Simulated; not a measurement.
Input (SVWN5/def2-TZVP):

Input:
```yaml
crystal:
  periodic: [false, false, false]
  atoms:
    - {symbol: W, position_ang: [0.09768715, -0.08947022, 0.10273409]}
    - {symbol: O, position_ang: [0.65987391, 0.61631571, -1.35584027]}
    - {symbol: O, position_ang: [-1.56348005, 0.21128385, 0.40554995]}
basis:
  gaussian:
    orbitals: def2-TZVP
hamiltonian:
  xc: {name: SVWN5}
magnetization: {spin_polarized: true, initial_magnetization: 2}
relax: {f_tol: 0.003, max_steps: 100}
```

End of the output:

```
mean field evaluation 4: about -5888.9260 eV, gradient 1.8e1 eV
mean field evaluation 8: about -5890.3479 eV, gradient 2.9e-1 eV
mean field evaluation 16: about -5890.3427 eV, gradient 8.9e-5 eV
mean field evaluation 32: about -5889.8521 eV, gradient 3.2e-6 eV
mean field -5890.34271463 eV, -216.4661021450 hartree, gradient 1.4e-5 eV, S^2 2.011000; 4 other end points of the search recorded, 0 dependent functions left out
the calculation of the forces begins
reference -5890.34274902 eV, -216.4661034089 hartree; 16, 14 occupied and 86, 88 virtual orbitals, 626 factors
relax step   1: F+E_penalty+E_count = -5890.34271463 eV  Δ(F+E_penalty+E_count) = +0.000e0 eV  max|allowed force component| = 3.240e-1 eV/Å  Δτ_max = 0.0000 Å  (94 SCF iters, accepted)
these checks for a lower state are left out or cut short: starts, cluster_reference, orbital_swaps, neighbouring_geometries, increment
integrals: 0.02 GiB planned
626 factors; their error is unknown
mean field: 0.28 GiB planned
mean field -5890.34911367 eV, -216.4663373052 hartree, gradient 1.6e-5 eV, S^2 2.010547; 0 other end points of the search recorded, 0 dependent functions left out
the calculation of the forces begins
reference -5890.34914795 eV, -216.4663385650 hartree; 16, 14 occupied and 86, 88 virtual orbitals, 626 factors
relax step   2: F+E_penalty+E_count = -5890.34911367 eV  Δ(F+E_penalty+E_count) = -6.399e-3 eV  max|allowed force component| = 8.903e-2 eV/Å  Δτ_max = 0.0207 Å  (35 SCF iters, accepted)
these checks for a lower state are left out or cut short: starts, cluster_reference, orbital_swaps, neighbouring_geometries, increment
integrals: 0.02 GiB planned
626 factors; their error is unknown
mean field: 0.28 GiB planned
mean field -5890.34927029 eV, -216.4663430610 hartree, gradient 1.9e-5 eV, S^2 2.010441; 0 other end points of the search recorded, 0 dependent functions left out
the calculation of the forces begins
reference -5890.34930458 eV, -216.4663443210 hartree; 16, 14 occupied and 86, 88 virtual orbitals, 626 factors
relax step   3: F+E_penalty+E_count = -5890.34927029 eV  Δ(F+E_penalty+E_count) = -1.566e-4 eV  max|allowed force component| = 2.202e-2 eV/Å  Δτ_max = 0.0024 Å  (35 SCF iters, accepted)
these checks for a lower state are left out or cut short: starts, cluster_reference, orbital_swaps, neighbouring_geometries, increment
integrals: 0.02 GiB planned
626 factors; their error is unknown
mean field: 0.28 GiB planned
mean field evaluation 64: about -5890.3493 eV, gradient 1.5e-5 eV
mean field -5890.34928112 eV, -216.4663434590 hartree, gradient 1.8e-5 eV, S^2 2.010455; 0 other end points of the search recorded, 0 dependent functions left out
the calculation of the forces begins
reference -5890.34931540 eV, -216.4663447189 hartree; 16, 14 occupied and 86, 88 virtual orbitals, 626 factors
relax step   4: F+E_penalty+E_count = -5890.34928112 eV  Δ(F+E_penalty+E_count) = -1.083e-5 eV  max|allowed force component| = 4.325e-4 eV/Å  Δτ_max = 0.0005 Å  (36 SCF iters, accepted)
integrals: 0.02 GiB planned
626 factors; their error is unknown
mean field: 0.28 GiB planned
mean field evaluation 96: about -5889.8339 eV, gradient 3.1e-4 eV
mean field -5890.34928112 eV, -216.4663434590 hartree, gradient 2.0e-5 eV, S^2 2.010455; 5 other end points of the search recorded, 0 dependent functions left out
the calculation of the forces begins
reference -5890.34931540 eV, -216.4663447189 hartree; 16, 14 occupied and 86, 88 virtual orbitals, 626 factors
Total energy: -5890.34931540 eV, -216.4663447189 hartree
Atom 0 at     0.105454    -0.096584     0.110903 Å, force    -0.000411     0.000377    -0.000432 eV/Å
Atom 1 at     0.638845     0.616749    -1.346342 Å, force     0.000188    -0.000191     0.000230 eV/Å
Atom 2 at    -1.550218     0.217964     0.387883 Å, force     0.000223    -0.000185     0.000203 eV/Å
Dipole moment:     0.446436    -0.408884     0.469501 e Å
```

This is an excited triplet: at this geometry the singlet lies 0.23 eV lower at RI-MP2/CBS(def2-TZVPPD,def2-QZVPPD)+[CCSD(T)-MP2]/def2-TZVPPD.
